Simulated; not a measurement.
Species: the curium ion Cm3+. Configuration: [Rn] 5f7. Method: scalar-relativistic Kohn-Sham, Slater X-alpha with alpha = 0.693, spin-unpolarised, spherical densities, point nucleus; computed with a radial shooting solver on a logarithmic mesh with Libxc functionals.

X-ray form factor f0, the Fourier transform of the density (f0(0) = 93):

| sin(theta)/lambda (1/angstrom) | f0 (electrons) |
|---|---|
| 0.05 | 92.088 |
| 0.1 | 89.522 |
| 0.15 | 85.738 |
| 0.2 | 81.279 |
| 0.25 | 76.633 |
| 0.3 | 72.144 |
| 0.4 | 64.228 |
| 0.5 | 57.778 |
| 0.6 | 52.420 |
| 0.8 | 43.862 |
| 1 | 37.356 |
| 1.25 | 31.106 |
| 1.5 | 26.101 |
| 2 | 18.867 |

The run behind this needed 0.18 s of wall time on one thread (processor not recorded).
